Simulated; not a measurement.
Ideal-gas functions of ClFH$_{3}$SiSn, SMILES `[F][Sn]([SiH3])[Cl]` radical at 500 K and 1 bar, from a frequency run at PBE0-D4/def2-TZVP.

Molar mass 204.27 g/mol, point group C1 (symmetry number 1), electronic degeneracy 2, moments of inertia 184.962, 312.833, 414.672 u Å². Harmonic wavenumbers (cm⁻¹, unscaled): 60, 67, 96, 142, 243, 356, 417, 441, 592, 804, 923, 928, 2228, 2259, 2260.

Use S(trans) = R[1.5 ln M + 2.5 ln T − 1.1517]; rotational temperatures θ = 24.2544 K / I; S(rot) = R[ln(√π/σ · √(T³/θAθBθC)) + 1.5]; for each mode x = 1.438777 ν̃/T, S = R[x/(eˣ − 1) − ln(1 − e⁻ˣ)] and H = RT x/(eˣ − 1); 1 cm⁻¹ = 0.0119627 kJ/mol; R = 8.31446 J/(mol·K).

**Question.** By hand: the entropy, in J/(mol·K).

**Answer.** Translation 185.9. Rotation: θ = 0.1311, 0.0775, 0.0585 K, giving 125.6. Vibration, mode by mode: 22.93, 22.01, 19.04, 15.81, 11.46, 8.47, 7.28, 6.87, 4.82, 2.98, 2.27, 2.25, 0.10, 0.09, 0.09, in all 126.5. Electronic 5.8. Sum 443.8 J/(mol·K).

**Question.** By hand: H − E and G − E in kJ/mol, counted from the electronic energy.

**Answer.** Zero-point energy ½ × 11816 × 0.0119627 = 70.7; thermal vibration 28.4; translation, rotation and pV give 4 RT = 16.6. H − E = 115.7 kJ/mol, and G − E = 115.7 − 500 × 443.8/1000 = -106.2 kJ/mol.

Vibration gives 29 % of the entropy, 79.8 J/(mol·K) of it from the modes under 150 cm⁻¹: soft modes count most, and the harmonic formula is weakest for them. The sum counts one conformer and one mirror image; others add a mixing term.

Wall-clock times of runs on this molecule (7 atoms): PBE0-D4/def2-TZVP relaxation, 30 s; PBE0-D4/def2-TZVP vibrational analysis, 77 s. They ran on 4 threads of Intel Xeon Platinum 8488C. The hosts were shared with other jobs. The program was a development build.
